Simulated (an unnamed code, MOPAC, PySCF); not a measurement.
adamantane-like cage (HSi)3(but-3-enylSi)O6, neutral singlet in the gas phase. 

Z-matrix (Å, degrees):
```
Si
O 1 1.6814
Si 2 1.6742 1 117.47
O 3 1.6767 2 105.57 1 55.65
O 3 1.6768 2 105.56 1 -55.68
Si 4 1.6770 3 116.92 2 -55.62
O 6 1.6730 4 105.51 3 55.55
O 6 1.6770 7 105.55 1 55.80
Si 8 1.6768 6 116.85 7 -55.52
O 9 1.6732 8 105.56 6 55.53
H 3 1.4643 2 113.26 1 179.98
H 6 1.4644 7 113.37 1 -179.86
H 9 1.4645 10 113.37 1 179.83
C 1 1.8400 2 115.06 3 -179.89
H 14 1.1031 1 108.32 2 54.29
H 14 1.1039 15 106.44 1 115.91
C 14 1.5441 15 110.45 16 120.40
H 17 1.1021 14 109.70 15 63.72
H 17 1.1050 18 106.51 14 -117.44
C 17 1.5020 18 109.84 19 -118.46
C 20 1.3351 17 125.17 18 -4.09
H 21 1.0932 20 121.65 17 -179.54
H 21 1.0952 22 116.98 20 179.68
H 20 1.0983 21 119.12 22 -0.53
```
Charge 0, multiplicity 1.

All levels are single points at this geometry (B3LYP-D3(BJ)/def2-SVP); Pople sets use spherical d functions. Orbital energies aren't observables, and empty levels follow the basis.

```json
[
 {"level": "B3LYP-D3(BJ)/def2-SVP in the unnamed code", "HOMO (eV)": "-7.25", "LUMO (eV)": "0.11", "gap (eV)": "7.37", "dipole (D)": "0.93", "vertical IE, Delta-SCF (eV)": "–"},
 {"level": "CAM-B3LYP-D3(BJ)/def2-SVP in the unnamed code", "HOMO (eV)": "-8.83", "LUMO (eV)": "1.55", "gap (eV)": "10.38", "dipole (D)": "0.90", "vertical IE, Delta-SCF (eV)": "–"},
 {"level": "PBE-D3(BJ)/def2-SVP in the unnamed code", "HOMO (eV)": "-6.37", "LUMO (eV)": "-0.75", "gap (eV)": "5.62", "dipole (D)": "0.99", "vertical IE, Delta-SCF (eV)": "–"},
 {"level": "HF/STO-3G in PySCF", "HOMO (eV)": "-8.16", "LUMO (eV)": "8.60", "gap (eV)": "16.77", "dipole (D)": "0.35", "vertical IE, Delta-SCF (eV)": "–"},
 {"level": "AM1 in MOPAC", "HOMO (eV)": "-10.02", "LUMO (eV)": "0.54", "gap (eV)": "10.55", "dipole (D)": "0.40", "vertical IE, Delta-SCF (eV)": "–"},
 {"level": "PM3 in MOPAC", "HOMO (eV)": "-8.79", "LUMO (eV)": "1.35", "gap (eV)": "10.14", "dipole (D)": "0.28", "vertical IE, Delta-SCF (eV)": "–"},
 {"level": "PM6 in MOPAC", "HOMO (eV)": "-10.02", "LUMO (eV)": "-0.21", "gap (eV)": "9.81", "dipole (D)": "0.73", "vertical IE, Delta-SCF (eV)": "–"},
 {"level": "PM7 in MOPAC", "HOMO (eV)": "-10.23", "LUMO (eV)": "-0.79", "gap (eV)": "9.43", "dipole (D)": "0.86", "vertical IE, Delta-SCF (eV)": "–"}
]
```

The unnamed code is an electronic-structure program.
